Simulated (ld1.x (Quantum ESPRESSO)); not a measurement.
Pseudopotential generation for Th (Z = 90): TM, PBE, fully relativistic.

ld1.x (Quantum ESPRESSO) 7.5 input, shortened:

```
&input
   title='Th', zed=90., rel=2, dft='PBE', iswitch=3,
   config='[Rn] 5f0 6d2 7s2 7p0', rel_dist='average'
 /
 &inputp
   pseudotype=2, tm=.true., lloc=3,
   nlcc=.true., new_core_ps=.true., rcore=0.80
 /
4
6S  1  0   2.00   0.00  1.95  1.95  0.0
6P  2  1   6.00   0.00  2.50  2.50  0.0
6D  3  2   2.00   0.00  4.20  4.20  0.0
5F  4  3   0.00   0.00  1.55  1.55  0.0
 &test
   configts(1)='5f0 6s2 6p6 6d2 7s2 7p0'
 /
```

Open shells are filled in proportion to 2j + 1 (rel_dist='average').

Occupied shells without a wave of their own: 7s. They enter only through the test configuration that unscreens the potential, and ld1.x also counts them in the model core charge.

(1) Does the generator finish with these settings?

Results:

(1) No. ld1.x (Quantum ESPRESSO) 7.5 stopped with "run_pseudo: Errors in PS-KS equation": the pseudo-atom solver did not find the valence states with the expected number of nodes, which is the usual sign of a ghost state. Before that it printed "Warning: n=2, l=0 expected 1 nodes, found 2".

The run behind this lasted 1.1 s of wall time on one thread (processor not recorded).
